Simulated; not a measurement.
Reaction (formal hydrolysis of the Si–N bond): `N[SiH2]C(O)(F)F` + H₂O → `O[SiH2]C(O)(F)F` + NH₃

Computed with an electronic-structure code on PBE0-D4/def2-TZVP structures; ΔE is electronic, products minus reactants. CCSD(T)/CBS adds triple-zeta CCSD(T) − MP2 to the extrapolated MP2 energy (def2 sets, frozen cores). This one scheme is used for every species. Functionals use def2-TZVPP. B3LYP here is the variant with VWN-RPA as its local correlation; programs differ in this. One conformer a species, not always the lowest.

`N[SiH2]C(O)(F)F`:

Z-matrix (Å, degrees):
```
Si
C 1 1.932
N 1 1.706 2 114.2
H 1 1.481 2 104.9 3 -119.9
H 1 1.481 2 105.6 3 120.7
F 2 1.373 1 110.7 3 176.8
O 2 1.354 1 111.6 3 -60.6
F 2 1.375 1 110.9 3 61.8
H 3 1.007 1 120.2 2 71.4
H 3 1.007 1 120.2 2 -74.1
H 7 0.968 2 108.9 1 179.4
```

H₂O:

Cartesian coordinates in Å:
```
O -0.318 0.116 0.192
H -0.271 -0.245 -0.696
H 0.589 0.129 0.504
```

`O[SiH2]C(O)(F)F`:

Cartesian coordinates in Å:
```
O -1.333 -1.535 -0.431
Si -1.094 0.071 -0.226
C 0.761 0.419 0.167
O 1.146 -0.094 1.354
F 1.546 -0.099 -0.841
F 1.014 1.766 0.130
H -0.829 -1.983 -1.112
H -1.921 0.499 0.919
H -1.376 0.861 -1.449
H 2.086 0.094 1.489
```

NH₃:

Cartesian coordinates in Å:
```
N 0.006 -0.178 0.218
H -0.199 0.769 0.512
H 0.893 -0.152 -0.271
H -0.699 -0.439 -0.459
```

| level | ΔE (kcal/mol) | difference from CCSD(T)/CBS |
| --- | --- | --- |
| PBE-D4 | -8.3 | 0.0 |
| r2SCAN-D4 | -9.3 | -1.0 |
| PBE0-D4 | -8.1 | 0.2 |
| ωB97X-V | -8.9 | -0.6 |
| ωB97M-V | -8.8 | -0.5 |
| B2PLYP | -9.5 | -1.2 |
| PBE | -8.7 | -0.4 |
| r2SCAN | -9.4 | -1.1 |
| PBE0 | -8.5 | -0.2 |
| B3LYP | -9.6 | -1.3 |
| HF/def2-TZVPP | -10.3 | -2.0 |
| MP2/def2-TZVPP | -8.8 | -0.5 |
| SCS-MP2/def2-TZVPP | -9.2 | -0.9 |
| HF/def2-QZVPP | -10.3 | -2.0 |
| MP2/def2-QZVPP | -8.4 | -0.1 |
| SCS-MP2/def2-QZVPP | -8.9 | -0.6 |
| CCSD(T)/CBS | -8.3 | 0 |

Largest T1 diagnostic among the species: 0.012.

In def2-TZVPP, CCSD(T) changes the Hartree–Fock value by +1.4 kcal/mol (the triples alone add +0.1 kcal/mol) and MP2 changes it by +1.5 kcal/mol.

CCSD(T)/CBS has its own doubt, a few kJ/mol and more with outer-core shells, so smaller differences from it don't rank the levels.

Wall times of runs on species here (3 to 11 atoms): B97M-V/def2-TZVPP single point (3 runs), 0.55 to 7.5 s each; PBE-D4/def2-TZVPP single point (4 runs), 0.25 to 2.7 s each; wB97X-V/def2-TZVPP single point (4 runs), 0.5 to 8.5 s each; wB97M-V/def2-TZVPP single point (4 runs), 0.55 to 13 s each; PBE0-D4/def2-TZVP relaxation (4 runs), 0.8 to 38 s each; CCSD(T)/def2-TZVPP single point (4 runs), 0.3 s to 5.4 min each. They ran on 2 to 4 threads of AMD EPYC 7R13 or Arm Neoverse V2 (where recorded). Some hosts were shared, and the program was a development build.
